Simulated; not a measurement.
Reactions of `FC(F)C1CO1`.

Computed with an electronic-structure code on PBE0-D4/def2-TZVP structures; ΔE is electronic, products minus reactants. CCSD(T)/CBS is the MP2 limit (def2-TZVPP, def2-QZVPP) plus CCSD(T) − MP2 in def2-TZVPP, frozen cores. This one scheme is used for every species. DFT in def2-TZVPP. Elements past krypton have def2 core potentials. For I, Se outer-core shells are correlated without core-valence functions, which leaves a few kJ/mol of doubt a bond. Scalar relativity is left out up to krypton. Each species was taken in one conformer, which may not be the lowest.

```
                                           reaction  CCSD(T)/CBS(def2) (kJ/mol)
`FC(F)C1CO1` + `C[SiH3]` → `C[SiH2]C(F)F` + `C1CO1`                          18
               `FC(F)C1CO1` + HI → `IC1CO1` + `FCF`                          28
`FC(F)C1CO1` + `OC(F)CF` → `FCC(F)OC(F)F` + `C1CO1`                          19
         `FC(F)C1CO1` + H₂Se → `[SeH]C1CO1` + `FCF`                           ?
```

Task: Fill in the missing values. (An estimate is asked.)

Result: The calculation gave: `FC(F)C1CO1` + H₂Se → `[SeH]C1CO1` + `FCF`: +32.6 kJ/mol.

Largest T1 diagnostic: 0.012, for `FCC(F)OC(F)F`.

Wall-clock times of runs on species here: PBE0-D4/def2-TZVP vibrational analysis (9 runs), 3.6 s to 5.8 min each. They ran on 2 to 4 threads of various AMD EPYC and Arm Neoverse processors (where recorded). Some shared hosts; development build.
